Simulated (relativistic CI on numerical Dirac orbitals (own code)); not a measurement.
**Es2+: 6p photoemission**

Computed with this model: Dirac-Coulomb-Breit CI, KLI orbitals optimised for each configuration, model QED, valence Slater integrals scaled by 0.7, multiplet model of photoemission in the sudden approximation; configurations [Rn] 5f11 → [Xe] 4f14 5d10 5f11 6s2 6p5; 300 K; Lorentzian 0.8 eV and Gaussian 0.5 eV FWHM. Energies are those of the free ion, without screening or charge transfer. The energies are binding energies and can lie tens of eV above those of solids. S is read from ⟨S²⟩ = S(S + 1).

free ion: ground-state S = 1.41, centroid 45.30 eV. Peaks (eV, height): 39.8 (100), 55.3 (67).

Strongest unbroadened transitions for free ion:

```tsv
Energy (eV)	Relative strength
39.49	100.0
39.93	82.8
40.38	19.4
40.56	63.9
40.68	4.2
40.86	16.1
41.16	4.6
41.55	15.7
41.67	6.2
42.30	2.4
42.43	5.8
42.71	1.7
42.73	2.7
42.91	8.2
43.26	3.1
54.91	78.1
55.54	88.1
57.62	1.2
```
